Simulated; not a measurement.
Task: These are the eigenvalues of the occupied orbitals of an atom or ion with whole-number occupations (Ry). All-electron calculation, scalar-relativistic Kohn-Sham, BLYP, spin-polarised, spherical densities, finite nucleus; Fermi nuclear charge, rms radius of each element as measured or else 0.836 A^(1/3) + 0.57 fm. Program: a radial shooting solver on a logarithmic mesh with Libxc functionals.

| orbital | eigenvalue |
|---|---|
| 1s | -9974.146 |
| 2s | -2119.089 |
| 2p | -1776.272 |
| 3s | -731.1055 |
| 3p | -636.0504 |
| 3d | -562.9903 |
| 4s | -349.4682 |
| 4p | -314.3077 |

Which element is it, and in what charge state? The configuration may be excited. Open shells, if any, are filled with parallel spins first.

Result: Z = 97, berkelium, charge +61: Bk61+ in [Kr]. The list shows which subshells hold electrons but not how many an open one holds; the 1s level, -4987.1 hartree, gives Z - s = 99.9 by -(Z - s)^2/2, which with screening and relativity narrows Z to a few neighbours, and the depths of the outer levels then fix element, charge and occupations together.

Time and hardware: the run behind this needed 0.21 s on one thread (processor not recorded).
